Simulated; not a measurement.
One composition, many first guesses: HfH(OH)3. Multiplicity 1 throughout.

Level of theory: PBE0/def2-TZVP with def2 ECPs, restricted.

|  | start | first stationary point | final structure | point group | ΔE (kcal/mol) |
|---|---|---|---|---|---|
| A | square planar, trans H/O, O/O | minimum | same bonds, tetrahedral | C3 | 0.0 |
| B | square pyramidal with the centre at the apex | minimum | same bonds, tetrahedral | C3 | 0.0 |
| C | tetrahedral | first-order saddle (C3v; tetrahedral; against the end: another conformation or arrangement) | same bonds, tetrahedral | C3 | 0.0 |
| D | seesaw, trans H/O | minimum | same bonds, tetrahedral | C3 | 0.0 |
| E | trigonal monopyramidal, O at the apex | minimum | same bonds, tetrahedral | C3 | 0.0 |
| F | square planar, trans H/O, O/O | minimum | same bonds, tetrahedral | C3 | 0.0 |

A symmetric start tends to keep its symmetry and may stop on a saddle point; such points were followed down their imaginary modes. ΔE is the electronic energy of the final structure above the lowest one found. Bonds are judged by distance (1.2 times the sum of covalent radii, 1.32 for bridging hydrogen, 1.5 where pieces are held stiffly; atoms across a flat four-ring of two O, N, S or halogen bridges, and doubly bridged s-block atoms, are not joined). A few starts can't show that the lowest structure is among them.
Spin–orbit coupling is left out, which matters for heavy atoms.
